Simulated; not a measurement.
Problem. These are the eigenvalues of the occupied orbitals of an atom or ion with whole-number occupations (eV). Calculated with a radial shooting solver on a logarithmic mesh with Libxc functionals: Dirac Kohn-Sham, PBE, spin-unpolarised, spherical densities, finite nucleus; Fermi nuclear charge, rms radius of each element as measured or else 0.836 A^(1/3) + 0.57 fm.

orbital  eigenvalue
1s1/2     -131705.3
2s1/2     -25110.47
2p1/2     -24290.88
2p3/2     -19294.79
3s1/2     -6449.201
3p1/2     -6067.770
3p3/2     -4900.679
3d3/2     -4295.531
3d5/2     -4066.176
4s1/2     -1696.908
4p1/2     -1520.650
4p3/2     -1208.314
4d3/2     -928.0507
4d5/2     -871.7067
4f5/2     -502.5744
4f7/2     -487.2451
5s1/2     -389.1870
5p1/2     -317.7530
5p3/2     -239.2441
5d3/2     -134.2987
5d5/2     -122.6127
6s1/2      -60.5129
6p1/2      -39.6178
6p3/2      -27.5096
5f5/2      -10.7945
5f7/2       -9.3349
7s1/2       -9.2416

Which element is it, and in what charge state? The configuration may be excited. Open shells, if any, are shared by 2j + 1.

Solution. Z = 97, berkelium, charge +1: Bk+ in [Rn] 5f9 7s1. The list shows which subshells hold electrons but not how many an open one holds; the 1s level, -4840.1 hartree, gives Z - s = 98.4 by -(Z - s)^2/2, which with screening and relativity narrows Z to a few neighbours, and the depths of the outer levels then fix element, charge and occupations together.

Cost: the calculation behind this needed 0.15 s on one thread (processor not recorded).
